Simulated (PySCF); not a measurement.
A GIAO shielding run with PySCF (density fitting, non-relativistic, gas phase) on `CCC[C@@H]([SiH3])C(=C=O)C=O`, C7H12O2Si:

```
$ OMP_NUM_THREADS=1 python probes_run.py task.json out

{"job": {"kind": "nmr", "xc": "PBE0", "basis": "pcSseg-1"}, "charge": 0, "multiplicity": 1}
C      2.866886     0.119875     1.204055
C      1.663695     0.543402     0.370241
C      0.700681    -0.621366     0.139161
C     -0.513839    -0.239740    -0.702971
Si    -1.592691    -1.756975    -1.168441
C     -1.400895     0.785105    -0.025347
C     -1.474737     0.907421     1.272557
O     -1.553261     1.036154     2.422439
C     -2.217476     1.620963    -0.893184
O     -2.221441     1.530744    -2.096818
H      3.416483    -0.675847     0.705798
H      3.540743     0.959549     1.356569
H      2.546098    -0.244512     2.177699
H      2.005461     0.922363    -0.595972
H      1.142504     1.358143     0.878760
H      0.370952    -1.016825     1.104020
H      1.239690    -1.421579    -0.374157
H     -0.167768     0.233546    -1.627280
H     -2.739857    -1.330202    -1.957783
H     -0.742639    -2.688100    -1.910904
H     -2.037154    -2.366780     0.089030
H     -2.841845     2.364048    -0.368322
```

Hardware: 1 thread of an Intel Xeon Platinum 8259CL, shared host. The job also computes population analyses, field gradients.

Task: How large is the calculation?

Result: 84 electrons, 237 basis functions and 1248 auxiliary functions.

Task: How long does it take, and how much memory does it need?

Result: 78 s of wall time, with 17 SCF cycles and 5 response iterations; peak memory 1.1 GiB. Times on a shared host scatter by some tens of per cent.
